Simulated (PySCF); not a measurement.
# Spectroscopy problems

One averaged value for each set of equivalent atoms, no solvent, a single conformation, non-relativistic Hamiltonian. Structure optimised with GFN2-xTB; PBE0/pcSseg-1 with gauge-including orbitals; PySCF 2.14.0 with density-fitted response routines.

References, each an isolated molecule treated in the same way: ¹H (σref 31.72), ¹³C (σref 186.93) against TMS. Where no couplings were computed, multiplicities follow the n + 1 count of equivalent neighbours, and m marks all less simple cases (inequivalent or close neighbours, rings, F or P nearby). Shifts are as computed. Against solution values, carbons near 30 ppm lie about +3 ppm off and those near 130 ppm about +5 ppm. Of 1309 compounds with measured shifts, 239 miss one by over three times the rms of a fit or turn the order of signals round; such compounds aren't used in these exercises.

Problem. C6H10OSi. ¹H NMR (300 MHz, computed): δ 6.63 (d, 1H), 6.59 (m, 1H), 6.37 (d, 1H), 6.06 (br s, 1H), 5.70 (br s, 1H), 4.89 (m, 1H), 4.50 (m, 1H), 4.19 (s, 3H). ¹³C{¹H} NMR (computed): δ 157.4 (CH), 155.7 (CH), 142.6 (C), 137.0 (CH2), 123.5 (CH), 97.6 (CH2). Identify the compound.

Solution. SMILES C=CO/C=C/C(=C)[SiH3]. The formula gives 3 degrees of unsaturation (no ring in the answer). 6 carbon signals for 6 carbons: no two carbons are equivalent. Carbon types of the structure: 1 × C, 3 × CH, 2 × CH2, leaving 3 H on heteroatoms. δC 157.4, 155.7: alkene carbon bearing oxygen; an sp2 carbon further deshielded by the attached heteroatom. δC 142.6: fully substituted alkene carbon; the olefinic region. δC 137.0: terminal =CH2 carbon; an sp2 carbon of a C=C bond. δC 123.5, 97.6: β carbon of an enol-ether or enamine type C=C.

The data come from this structure; uniqueness wasn't tested.

Problem. C6H10OSi. ¹H NMR (300 MHz, computed): δ 7.33 (d, 1H), 5.10 (m, 1H), 4.96 (m, 1H), 4.90 (m, 2H), 2.22 (q, 2H), 1.21 (t, 3H). ¹³C{¹H} NMR (computed): δ 176.0, 161.5, 97.6, 93.0, 38.6, 16.8. Give a structure.

Solution. `C1=C(CC)OC=C[SiH2]1`. Rings plus π bonds: 3 (1 ring in the answer). 6 carbon signals for 6 carbons: no two carbons are equivalent. Carbon types of the structure: 1 × C, 3 × CH, 1 × CH2, 1 × CH3, leaving 2 H on heteroatoms. δC 176.0, 161.5: alkene carbon bearing oxygen; an sp2 carbon further deshielded by the attached heteroatom. δC 97.6, 93.0: β carbon of an enol-ether or enamine type C=C; the O or N lone pair pushes π density onto this β carbon and shields it. δH 7.33: hydrogen on an alkene carbon bearing oxygen; a vinylic proton, deshielded by the sp2 carbon and the C=C anisotropy. δH 2.22: hydrogen on an allylic sp3 CH2; allylic position.

This is the structure that produced the data.

Cost: of two timed runs behind this (PBE0/pcSseg-1 NMR shielding; inputs of 18 atoms), the shorter took 54 s of wall time and the longer 59 s, on one thread of Arm Neoverse N1 or Intel Xeon at 2.7 GHz. The hosts were shared with other jobs.
